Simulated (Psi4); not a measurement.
The Psi4 input:
```
memory 2 GB

molecule {
0 1
  B     0.08669134    0.20766938    0.07563506
  Cl   -0.21044529   -0.38321066    1.69932691
  O     0.61522169    1.43104300   -0.12854976
  H     0.81847372    1.95622854    0.64513563
  O    -0.24404255   -0.62922218   -0.90773729
  C    -0.08310990   -0.34122200   -2.28590249
  H     0.57423152   -1.09889504   -2.71431678
  H    -1.06408941   -0.39860174   -2.75928580
  H     0.34472362    0.65026800   -2.43255460
}

set basis def2-svp
set freeze_core true

energy('mp4')
print_variables()
```

Q: Predict the MP2 correlation energy from Psi4 with MP4/def2-SVP.

A: -0.7215 Eh

Q: Predict the number of basis functions from MP4/def2-SVP.

A: 94

Q: What is the computed nuclear repulsion energy (MP4/def2-SVP)?

A: 212.7020 Eh

Q: Estimate the total energy that MP4/def2-SVP returns for this input.

A: -674.728952 Ha
